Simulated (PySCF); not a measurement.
Correlation energy of U⁺ (uranium, charge +1)

[Rn] 5f4 7s1, one real determinant (an excited configuration). Calculation: PySCF 2.14, in cc-pVDZ-X2C (9s8p6d4f1g, 100 functions); the spin-free X2C one-electron Hamiltonian (Gaussian nucleus). Frozen: [Kr] 4d10 4f14; 31 electrons correlated.

MP2 pair energies summed by pair of shells (mhartree):

```
 pair   energy  share (%)
5d-5d  -150.76       19.5
5f-6p  -117.72       15.3
5d-6p  -112.47       14.6
6p-6p  -100.95       13.1
5d-5f   -83.51       10.8
5d-6s   -29.60        3.8
5f-5f   -29.19        3.8
5p-5d   -28.02        3.6
6s-6p   -27.35        3.5
6p-7s   -19.89        2.6
5f-6s   -16.36        2.1
5p-5p    -9.31        1.2
5f-7s    -9.00        1.2
5p-5f    -7.14        0.9
5p-6p    -6.60        0.9
5s-5d    -4.66        0.6
5d-7s    -4.39        0.6
5p-6s    -4.39        0.6
6s-6s    -4.36        0.6
5s-5p    -2.39        0.3
6s-7s    -0.95        0.1
5s-5f    -0.82        0.1
5s-6p    -0.66        0.1
5s-5s    -0.55        0.1
5s-6s    -0.22        0.0
5p-7s    -0.19        0.0
5s-7s    -0.01        0.0
```

Total MP2 correlation energy: -771.44 mhartree.

Same-spin part -304.81 and opposite-spin part -466.64 mhartree; SCS-MP2 scales them by 1/3 and 6/5 to -661.57 mhartree.

The reference is one real determinant that mixes LS terms of this configuration.

This basis was not built for core-valence correlation, so the inner-shell part is incomplete.
